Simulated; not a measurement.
Caution: the restricted solution is unstable towards spin-unrestricted or complex orbitals, so a lower solution exists and this singlet may not be the ground state.  The multiplicity was assumed; other spin states weren't computed. def2 core potentials replace the inner electrons of Mo.

Mo2(HCO2)4 (charge 0, multiplicity 1)

Method: PBE0-D3(BJ)/def2-TZVP // r2SCAN-D4/def2-SVP.

The HOMO comes out as -5.50 eV, the dipole moment is 0.00 D and the LUMO comes out as -1.68 eV. The HOMO–LUMO gap comes out as 3.82 eV. The fall of the energy when the singlet is solved spin-unrestricted comes out as 0.025 eV. The <S²> of the broken-symmetry singlet is 0.296, the total energy comes out as -892.8881 Ha and the cost is around 16 core-minutes (rough).

Bonds (Å): Mo1–Mo2 2.081, Mo1–O3 2.086, Mo1–O7 2.086, Mo1–O11 2.086, Mo1–O15 2.086, Mo2–O4 2.086, Mo2–O8 2.086, Mo2–O12 2.086, Mo2–O16 2.086, O3–C5 1.270, O4–C5 1.270, C5–H6 1.105, O7–C9 1.270, O8–C9 1.270, C9–H10 1.105, O11–C13 1.270, O12–C13 1.270, C13–H14 1.105, O15–C17 1.270, O16–C17 1.270, C17–H18 1.105. Angles (°): Mo2–Mo1–O3 92.0, Mo2–Mo1–O7 92.0, Mo2–Mo1–O11 92.0, Mo2–Mo1–O15 92.0, O3–Mo1–O7 89.9, O3–Mo1–O11 176.0, O3–Mo1–O15 89.9, O7–Mo1–O11 89.9, O7–Mo1–O15 176.0, O11–Mo1–O15 89.9, Mo1–Mo2–O4 92.0, Mo1–Mo2–O8 92.0, Mo1–Mo2–O12 92.0, Mo1–Mo2–O16 92.0, O4–Mo2–O8 89.9, O4–Mo2–O12 176.0, O4–Mo2–O16 89.9, O8–Mo2–O12 89.9, O8–Mo2–O16 176.0, O12–Mo2–O16 89.9, Mo1–O3–C5 116.7, Mo2–O4–C5 116.7, O3–C5–O4 122.6, O3–C5–H6 118.7, O4–C5–H6 118.7, Mo1–O7–C9 116.7, Mo2–O8–C9 116.7, O7–C9–O8 122.6, O7–C9–H10 118.7, O8–C9–H10 118.7, Mo1–O11–C13 116.7, Mo2–O12–C13 116.7, O11–C13–O12 122.6, O11–C13–H14 118.7, O12–C13–H14 118.7, Mo1–O15–C17 116.7, Mo2–O16–C17 116.7, O15–C17–O16 122.6, O15–C17–H18 118.7, O16–C17–H18 118.7.
Charge 0, spin multiplicity 1.
